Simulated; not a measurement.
Program: an electronic-structure code. Geometries: PBE0-D4/def2-TZVP. ΔE: electronic, gas phase. CCSD(T)/CBS adds triple-zeta CCSD(T) − MP2 to the extrapolated MP2 energy (def2 sets, frozen cores). This one scheme is used for every species. DFT in def2-TZVPP. B3LYP here is the variant with VWN-RPA as its local correlation; programs differ in this. Each species was taken in one conformer, which may not be the lowest.

Consider the ligand exchange at the Si–C bond: `[SiH3]C=C([SiH3])[SiH3]` + `OB(F)F` → `FB(F)O[SiH3]` + `C=C([SiH3])[SiH3]`.

```tsv
level	ΔE (kJ/mol)	difference from CCSD(T)/CBS
PBE-D4	-80.8	18.1
PBE0-D4	-87.7	11.2
B3LYP-D4	-98.4	0.5
ωB97M-V	-98.8	0.1
r2SCAN	-97.4	1.5
B3LYP	-106.4	-7.5
HF/def2-TZVPP	-128.7	-29.8
CCSD/def2-TZVPP	-103.5	-4.6
CCSD(T)/def2-TZVPP	-98.6	0.3
MP2/def2-QZVPP	-100.3	-1.4
CCSD(T)/CBS	-98.9	0
```

Largest T1 diagnostic among the species: 0.013.

In def2-TZVPP, CCSD(T) changes the Hartree–Fock value by +30.1 kJ/mol (the triples alone add +4.9 kJ/mol) and MP2 changes it by +29.2 kJ/mol. From PBE to PBE0 (25 % exact exchange), in def2-TZVPP and without D4, ΔE moves by −6.4 kJ/mol. The D4 term adds +8.1 kJ/mol with B3LYP and +4.6 kJ/mol with PBE0; it sums over pairs of atoms, weighted by their polarisabilities, and B3LYP, whose exchange is more repulsive, gets the larger term.

CCSD(T)/CBS has its own doubt, a few kJ/mol and more with outer-core shells, so smaller differences from it don't rank the levels.

Wall-clock times of runs on species here (5 to 15 atoms): PBE-D4/def2-TZVPP single point (4 runs), 0.8 to 3.7 s each on 2 to 4 threads, plus one NVIDIA H100 GPU for one of the runs; CCSD(T)/def2-QZVPP single point, 68 s on 4 threads. They ran on various AMD EPYC, Arm Neoverse and Intel Xeon processors (where recorded). Some hosts and some GPUs were shared, so the times are rough. The program was a development build.
